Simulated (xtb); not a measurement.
H4Cl2Ga2, singlet, geometry from GFN2-xTB (such geometries of metal compounds can be far from the true shape); GFN2-xTB run with xtb 6.7.1.

This input is right and runs as meant.

Here is a job for xtb.
```
$ xtb mol.xyz --gfn 2 --chrg 0 --uhf 0 --json

# file mol.xyz
8

Ga     1.62823657    -0.00036329    -0.00619101
Ga    -1.62823657     0.00036329     0.00619101
Cl     0.00032830     1.60113949    -0.00761274
H      2.36593194     0.00596088     1.35574437
H      2.35555095    -0.00701433    -1.37369677
Cl    -0.00032830    -1.60113949     0.00761274
H     -2.35555095     0.00701433     1.37369677
H     -2.36593194    -0.00596088    -1.35574437
```

It converges to -13.68892 Eh.

Edit:
```diff
-H     -2.35555095     0.00701433     1.37369677
+H    -2,35555095    0.00701433    1.37369677
```

Q: What happens when this is run?

A: A coordinate of atom 7 has a decimal comma. The run ends without an error, but with the wrong result: -13.68212 Eh against -13.68892 Eh for the correct input (4.26 kcal/mol). Signs: gap 6.87 eV in place of 7.27 eV; gradient norm 0.058 Eh/bohr in place of 0.000 Eh/bohr.

Edit:
```diff
-Ga     1.62823657    -0.00036329    -0.00619101
-Ga    -1.62823657     0.00036329     0.00619101
-Cl     0.00032830     1.60113949    -0.00761274
-H      2.36593194     0.00596088     1.35574437
-H      2.35555095    -0.00701433    -1.37369677
-Cl    -0.00032830    -1.60113949     0.00761274
-H     -2.35555095     0.00701433     1.37369677
-H     -2.36593194    -0.00596088    -1.35574437
+Ga    3.07692118   -0.00068652   -0.01169931
+Ga   -3.07692118    0.00068652    0.01169931
+Cl    0.00062040    3.02571512   -0.01438599
+H     4.47096340    0.01126443    2.56198555
+H     4.45134617   -0.01325516   -2.59591067
+Cl   -0.00062040   -3.02571512    0.01438599
+H    -4.45134617    0.01325516    2.59591067
+H    -4.47096340   -0.01126443   -2.56198555
```

Q: Predict the outcome of the edited job.

A: Coordinates in bohr were typed where the program reads ångström. The run ends without an error, but with the wrong result: -13.22012 Eh against -13.68892 Eh for the correct input (294.2 kcal/mol). Signs: gap 0.12 eV in place of 7.27 eV; gradient norm 0.037 Eh/bohr in place of 0.000 Eh/bohr.

Edit:
```diff
-$ xtb mol.xyz --gfn 2 --chrg 0 --uhf 0 --json
+$ xtb mol.xyz --gfn 2 --chrg 0 --uhf 0 --charge=0 --json
```

Q: Predict the outcome of the edited job.

A: An option is misspelt. The program ignores the option; the run is otherwise unchanged.

Edit:
```diff
-H     -2.35555095     0.00701433     1.37369677
+Hh    -2.35555095    0.00701433    1.37369677
```

Q: Predict the outcome of the edited job.

A: The element symbol of atom 7 was typed as Hh. The program stops before any SCF cycle: `-1- Error: Cannot map symbol to atomic number`.
